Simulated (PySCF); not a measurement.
P, charge -1, triplet (in this run its highest filled SCF level lies above zero, so its values depend strongly on the basis, on diffuse functions most of all). Base run: DF-PBE/6-311++G** (PySCF).

Input for PySCF:
```python
from pyscf import gto, scf, dft
import numpy

mol = gto.M(
    atom='''
P     0.00000000    0.00000000    0.00000000
''',
    basis='6-311++g**',
    charge=-1,
    spin=2,
    verbose=4,
)
print('smallest overlap eigenvalue', numpy.linalg.eigvalsh(mol.intor('int1e_ovlp'))[0])

mf = dft.UKS(mol)
mf.xc = 'pbe'
mf = mf.density_fit(auxbasis='def2-universal-jkfit')
mf.kernel()
```

The base run was repeated with changes; each row names its change, and settings that it needs were set with it.

```tsv
change	ΔE vs base (µEh)	basis functions	orbitals kept	SCF cycles
base	0.0	30	30	9
remove_linear_dep_ threshold = 1e-8	0.0	30	30	9
remove_linear_dep_ threshold = 1e-5	0.0	30	30	9
remove_linear_dep_ threshold = 1e-2	0.0	30	30	9
remove_linear_dep_ threshold = 1e-4	0.0	30	30	9
remove_linear_dep_ threshold = 1e-3	0.0	30	30	9
remove_linear_dep_ threshold = 1e-6	0.0	30	30	9
cart = on	2008	31	31	8
uncontracted = on (with basis='unc-6-311++g**')	-2829	48	48	9
```

With cart = on the density-fitting basis becomes Cartesian too, so the fitting error changes. For the same state and exact integrals the extra basis function could only lower the energy, so the rise in that row is not the effect of the larger orbital basis.

Open shells are given as the SCF converged; they aren't shown to be the lowest states, and a large step between rows can be another state.
